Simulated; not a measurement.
Compare A (`BC[SiH](N)Cl`) with its isomer B (`C[SiH2]NBCl`).

Calculated with an electronic-structure code (gas phase, PBE0-D4/def2-TZVP geometries, no zero-point term in ΔE). CCSD(T)/CBS adds triple-zeta CCSD(T) − MP2 to the extrapolated MP2 energy (def2 sets, frozen cores). DFT in def2-TZVPP. B3LYP here is the variant with VWN-RPA as its local correlation; programs differ in this. One conformer a species, not always the lowest.

A:

```xyz
12

B    -0.992   -0.885    1.601
C    -0.780    0.279    0.613
Si    0.490   -0.215   -0.666
N     0.862    1.130   -1.642
Cl    2.128   -1.000    0.344
H    -1.686   -1.812    1.294
H    -0.447   -0.904    2.664
H    -0.407    1.199    1.075
H    -1.660    0.496   -0.003
H     0.026   -1.300   -1.557
H     1.374    0.994   -2.500
H     1.094    2.017   -1.222
```

B:

```xyz
12

C    -1.4994    0.9009    0.8406
Si   -0.5686    0.2861   -0.6505
N     0.6253   -0.9174   -0.2106
B     2.0086   -0.7628   -0.2502
Cl    3.0699   -2.0874    0.2521
H    -2.0138    0.0820    1.3496
H    -2.2524    1.6361    0.5444
H    -0.8211    1.3737    1.5546
H    -1.5224   -0.3327   -1.6103
H     0.1719    1.3847   -1.3158
H     0.2854   -1.8145    0.1122
H     2.5166    0.2513   -0.6160
```

Which isomer does CCSD(T)/CBS put lower? Give the gap. (Estimate.)

The calculation gave: B, by 23.5 kcal/mol.

Give E(B) − E(A) in kcal/mol with MP2/def2-TZVPP, r2SCAN-D4, B3LYP, CCSD(T)/def2-TZVPP, PBE0-D4, PBE-D4, B3LYP-D4. (An estimate is asked.)

The program gave: MP2/def2-TZVPP -24.2, r2SCAN-D4 -24.0, B3LYP -25.7, CCSD(T)/def2-TZVPP -24.8, PBE0-D4 -23.8, PBE-D4 -24.6, B3LYP-D4 -24.5. None reverses the order clearly.

Largest T1 diagnostic: 0.011.

The D4 term adds +1.2 kcal/mol with B3LYP and +0.6 kcal/mol with PBE0; it sums over pairs of atoms, weighted by their polarisabilities, and B3LYP, whose exchange is more repulsive, gets the larger term. From PBE to PBE0 (25 % exact exchange), in def2-TZVPP and without D4, E(B) − E(A) moves by +0.8 kcal/mol.

Wall-clock times of runs on species here (12 atoms): PBE-D4/def2-TZVPP single point (2 runs), 2.6 to 2.9 s each; PBE0-D4/def2-TZVPP single point (2 runs), 3.2 to 3.7 s each; B3LYP-D4/def2-TZVPP single point (2 runs), 4.8 to 6 s each; PBE0-D4/def2-TZVP relaxation (2 runs), 47 to 72 s each; PBE0-D4/def2-TZVP vibrational analysis, 3 min; CCSD(T)/def2-TZVPP single point (2 runs), 2.8 to 3.4 min each. They ran on 4 threads of Arm Neoverse V1 or Arm Neoverse V2. The hosts were shared with other jobs. The program was a development build.
